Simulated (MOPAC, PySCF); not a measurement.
C$_{5}$H$_{8}$, SMILES `C=C=CCC`, neutral singlet in the gas phase. 

Cartesian coordinates (Å):
```xyz
13

C      2.6909     0.3632    -0.3432
C      1.5477     0.1089     0.2229
C      0.4015    -0.1519     0.7805
C     -0.8059    -0.6717     0.0558
C     -1.9899     0.2815     0.1508
H      3.4662    -0.3933    -0.4133
H      2.9080     1.3412    -0.7613
H      0.2958     0.0334     1.8490
H     -1.0858    -1.6405     0.4858
H     -0.5476    -0.8528    -0.9900
H     -2.2608     0.4705     1.1929
H     -1.7531     1.2429    -0.3101
H     -2.8669    -0.1316    -0.3528
```
Charge 0, spin multiplicity 1.

All levels are single points at this geometry (PBE0-D3(BJ)/def2-TZVP); Pople sets use spherical d functions. Orbital energies aren't observables, and empty levels follow the basis.

ωB97X-D3(BJ)/def2-TZVP in PySCF gives dipole (D) = 0.46.

Q: Estimate the dipole (D) from each of these levels: PBE-D3(BJ)/def2-TZVP in PySCF; B3LYP/6-311+G** in PySCF; B3LYP/6-31G* in PySCF; BP86/6-31G* in PySCF; HF/6-31G* in PySCF; AM1 in MOPAC; PM3 in MOPAC; PM7 in MOPAC.

A: 
| level | dipole (D) |
|---|---|
| PBE-D3(BJ)/def2-TZVP in PySCF | 0.49 |
| B3LYP/6-311+G** in PySCF | 0.48 |
| B3LYP/6-31G* in PySCF | 0.41 |
| BP86/6-31G* in PySCF | 0.45 |
| HF/6-31G* in PySCF | 0.37 |
| AM1 in MOPAC | 0.23 |
| PM3 in MOPAC | 0.15 |
| PM7 in MOPAC | 0.44 |
